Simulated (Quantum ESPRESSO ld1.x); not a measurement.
Md, 101 electrons, occupied as [Rn] 5f13 7s2. All-electron calculation, scalar-relativistic Kohn-Sham, LDA (Slater exchange, VWN5 correlation), spin-polarised, spherical densities, point nucleus; open shells are filled with parallel spins first. Program: ld1.x of Quantum ESPRESSO 7.5.

Radial electron density D(r) = 4 pi r^2 rho(r):

```
   r/bohr * D(r) (the largest magnitude, 204, reaches the edge; | marks zero)
 0.002911 |                            *
 0.004009 |                                  *
 0.005521 |                                       *
 0.007604 |                                        *
  0.01056 |                                     *
  0.01454 |                                  *
  0.02002 |                                      *
  0.02757 |                                                *
  0.03796 |                                                      *
  0.05228 |                                               *
    0.072 |                                            *
  0.09995 |                                                     *
   0.1376 |                                            *
   0.1895 |                                  *
    0.261 |                                       *
   0.3595 |                       *
    0.495 |              *
   0.6872 |            *
   0.9464 |       *
    1.303 |   *
    1.795 | *
    2.472 |*
    3.404 *
    4.725 *
    6.507 *
    8.961 *
    12.34 *
```

D(r) has 5 maxima, at r = 0.00696, 0.0368, 0.105, 0.251, 0.558 bohr, and minima at 0.0148, 0.0649, 0.181, 0.519 bohr, inside which lie 1.81, 10.67, 30.18, 63.87 electrons.

Time and hardware: the run behind this took 1.1 s of wall time on one thread (processor not recorded).
